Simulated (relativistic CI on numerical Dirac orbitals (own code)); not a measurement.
**Fm²⁵⁺: sensitivity of the levels to the model**

Base calculation: Dirac-Coulomb-Breit CI, KLI orbitals optimised for each configuration, a model potential for QED, unscaled Slater integrals.

CI space (outside the closed core [Kr] 4d10): 4f¹⁴5s²5p⁶5d⁷, 4f¹⁴5s²5p⁶5d⁶5f, 4f¹⁴5s²5p⁵5d⁸, 4f¹⁴5s²5p⁶5d⁶6s, 4f¹⁴5s²5p⁶5d⁶5g, 4f¹⁴5s5p⁶5d⁸, 4f¹⁴5s²5p⁵5d⁷5f, 4f¹⁴5s²5p⁶5d⁶6p, 4f¹⁴5s²5p⁶5d⁵5f6s, 4f¹⁴5s²5p⁵5d⁷5g, 4f¹⁴5s²5p⁶5d⁵6s6p, 4f¹⁴5s5p⁶5d⁷5f, 4f¹⁴5s²5p⁶5d⁶6d, 4f¹⁴5s²5p⁵5d⁷6s, 4f¹⁴5s²5p⁶5d⁶7s, 4f¹⁴5s²5p⁶5d⁶6f, 4f¹⁴5s²5p⁶5d⁶7p, 4f¹⁴5s²5p⁶5d⁶8s, 4f¹⁴5s²5p⁶5d⁶7f, 4f¹³5s²5p⁶5d⁸, 4f¹⁴5p⁶5d⁸5f, 4f¹⁴5s²5p⁶5d⁵6s², 4f¹⁴5s²5p⁶5d⁴5f6s², 4f¹⁴5s²5p⁶5d⁴5g6s², 4f¹⁴5s²5p⁵5d⁵5f6s², 4f¹⁴5p⁶5d⁹, 4f¹⁴5p⁵5d¹⁰, 4f¹⁴5p⁵5d⁹5f, 4f¹⁴5p⁶5d⁸6s, 4f¹⁴5p⁵5d⁹6s, 4f¹⁴5p⁵5d⁸5f6s. Double excitations out of closed p, d and f shells are left out; levels of such configurations are missing from the list, as are those of other unlisted configurations, and high levels can miss mixing partners. These lack a partner that the ground configuration has and come out too high: 4f¹⁴5s²5p⁵5d⁷5g, 4f¹³5s²5p⁶5d⁸.

Variants: (1) Breit term removed; (2) configuration mixing switched off. Shifts of the energy above 4f¹⁴5s²5p⁶5d⁷ ⁴F9/2, in cm⁻¹, for the lowest level and the first level of each name with at least 55 % of one term (blank where a level changes its place among those of its configuration and J or its character, or is not in the variant):

| Level | Base | Δ(1) | Δ(2) |
| --- | --- | --- | --- |
| 4f¹⁴5s²5p⁶5d⁷ ⁴F9/2 | 0 | 0 | 0 |
| 4f¹⁴5s²5p⁶5d⁷ ⁴F7/2 | 135175 | +2232 | -1489 |
| 4f¹⁴5s²5p⁶5d⁷ ⁴P5/2 | 159405 | +2209 | -407 |
| 4f¹⁴5s²5p⁶5d⁷ ²H11/2 | 168830 | +2538 | +1415 |
| 4f¹⁴5s²5p⁶5d⁷ ²F5/2 | 191394 | +2211 | +1242 |
| 4f¹⁴5s²5p⁶5d⁷ ²D3/2 | 233999 | +2186 | -2096 |
| 4f¹⁴5s²5p⁶5d⁷ ⁴F5/2 | 288666 | +4446 | -3161 |
| 4f¹⁴5s²5p⁵5d⁸ ⁴G°11/2 | 1151774 | +4760 | -1964 |

At this charge energies of transitions that change n are usually good to better than 1 %, and those within a shell (Δn = 0) to a few per cent. Terms inside the open d or f shell come out 10 to 20 % too wide with unscaled integrals.

Ionisation energy from the two ground configurations alone: base 715.328 eV; Breit term removed 715.616 eV. The NIST ASD value (theoretical) is 716 eV.

LS names give the leading component of a level, which can be under half, so a name can repeat, a term be missing and a line seem to break the LS rules.

Time and hardware: 3 timed runs behind this needed 16 to 18 s of wall time each, on one thread of Arm Neoverse V1. The hosts were shared with other jobs.
